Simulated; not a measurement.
The numbers below are computed, except where a source is named.
Ionisation of the einsteinium ion Es3+, [Rn] 5f10, to [Rn] 5f9 as the strength of local exchange is varied. Code: a radial shooting solver on a logarithmic mesh with Libxc functionals. Model: scalar-relativistic Kohn-Sham, Slater X-alpha exchange (alpha = 2/3 is LDA exchange), no correlation, spin-polarised, spherical densities, finite nucleus; open shells are filled with parallel spins first (spin-orbit coupling, left out, can overturn this in heavy ions); Fermi nuclear charge, rms radius 5.85 fm (estimated from 0.836 A^(1/3) + 0.57 fm).

alpha,E(Es3+) (hartree),exchange (hartree),IE (eV),-e of the level emptied (eV),<r> of it (bohr)
0.564,-33686.5637,-432.4844,36.294,28.624 (5f),1.125
0.646,-33750.0981,-496.3355,38.319,30.514 (5f),1.109
0.656,-33757.8548,-504.1390,38.571,30.750 (5f),1.107
0.667,-33766.3892,-512.7271,38.849,31.010 (5f),1.105
0.676,-33773.3736,-519.7570,39.077,31.224 (5f),1.103
0.767,-33844.0779,-591.0029,41.428,33.434 (5f),1.086
0.88,-33932.0888,-679.8927,44.455,36.296 (5f),1.067
1.018,-34039.8913,-789.0779,48.312,39.962 (5f),1.044

NIST Atomic Spectra Database: 38.8 +/- 0.4 eV (semi-empirical). The Delta-SCF value meets it near alpha = 0.67. Open shells are spherical and high-spin; term and fine-structure splittings are not resolved. Spin-orbit splitting is averaged out at the scalar-relativistic level.

Timing: 16 timed runs behind this took 0.41 to 0.44 s of wall time each (median 0.43 s), on one thread (processor not recorded).
